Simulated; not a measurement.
The numbers below are computed, except where a source is named.
Species: the nobelium ion No+. Configuration: [Rn] 5f14 7s1. Level of theory: scalar-relativistic Kohn-Sham, Slater X-alpha with alpha = 0.795, spin-polarised, spherical densities, point nucleus; open shells are filled with parallel spins first (spin-orbit coupling, left out, can overturn this in heavy ions) (a radial shooting solver on a logarithmic mesh with Libxc functionals).

Normalised radial functions P(r) = r R(r), r in bohr:

```
   r/bohr * 6p up, o 7s up, + 7s down (the largest magnitude, 0.943, reaches the edge; | marks zero, & curves that meet)
 0.001743                             *&
   0.0024                             *&
 0.003305                             |&
 0.004515                             |&
 0.006218                             |&
 0.008563                             |&*
   0.0117                             &  *
  0.01611                            &|   *
  0.02201                           & |    *
  0.03031                           & |    *
  0.04174                            &|  *
  0.05702                            *o+
  0.07853                       *     | o+
   0.1081                       *     | &
   0.1477                            &*
   0.2035                         &   |        *
    0.278                            &|      *
   0.3828                      *      |   o+
   0.5271               *             |   &
   0.7202                         &  *|
   0.9918                    +o       |                  *
    1.355                           & |                          *
    1.866                             |         &          *
     2.57                             |         *       &
     3.51                             |  *            +o
    4.834                             |*       +o
    6.657                             *  &
    9.095                             *&
```

6p up: eigenvalue -33.680 eV, 4 radial nodes at r = 0.0517, 0.146, 0.331, 0.732 bohr, <r> = 1.55 bohr, 90 % of the charge inside 2.27 bohr. 7s up: eigenvalue -10.605 eV, 6 radial nodes at r = 0.0125, 0.0530, 0.137, 0.297, 0.619, 1.44 bohr, <r> = 3.33 bohr, 90 % of the charge inside 4.82 bohr. 7s down (empty): eigenvalue -8.688 eV, 6 radial nodes at r = 0.0125, 0.0530, 0.137, 0.297, 0.618, 1.43 bohr, <r> = 3.28 bohr, 90 % of the charge inside 4.81 bohr.

The calculation behind this took 0.37 s of wall time on one thread (processor not recorded).
